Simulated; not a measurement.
Q: All-electron atom: Np I in [Rn] 5f4.5 6d1 7s1.5 (fractional occupations, a model configuration). Calculated with a radial shooting solver on a logarithmic mesh with Libxc functionals: scalar-relativistic Kohn-Sham, PBE, spin-unpolarised, spherical densities, finite nucleus; Fermi nuclear charge, rms radius 5.7436 fm. Some entries of the table are withheld. Estimate them.

orbital  occ.  eigenvalue (Ry)  <r> (bohr)  r(max) (bohr)
1s          2              (1)     0.01344       0.007973
2s          2              (2)     0.05640        0.04752
2p          6        -1360.494     0.05269        0.04071
3s          2        -416.1678      0.1455         0.1346
3p          6        -338.0227      0.1500         0.1375
3d         10        -271.1028      0.1365            (3)
4s          2        -106.6706      0.3148         0.2994
4p          6        -81.13865      0.3394         0.3205
4d         10        -55.74933      0.3520         0.3234
4f         14        -28.98062      0.3473         0.2804
5s          2        -23.73124      0.6532         0.6208
5p          6        -15.79427      0.7357            (4)
5d         10         -7.51681      0.8625         0.7789
6s          2         -3.53143       1.445          1.321
6p          6         -1.65925       1.800          1.586
7s        1.5         -0.28886       4.135          3.503
5f        4.5              (5)         (6)          1.024
6d          1         -0.12253       3.525          2.447

A: 
(1) 1s eigenvalue (Ry): -8747.986
(2) 2s eigenvalue (Ry): -1642.575
(3) 3d r(max) (bohr): 0.1125
(4) 5p r(max) (bohr): 0.6901
(5) 5f eigenvalue (Ry): -0.17881
(6) 5f <r> (bohr): 1.473

The calculation behind this took 0.32 s (wall time) on one thread (processor not recorded).
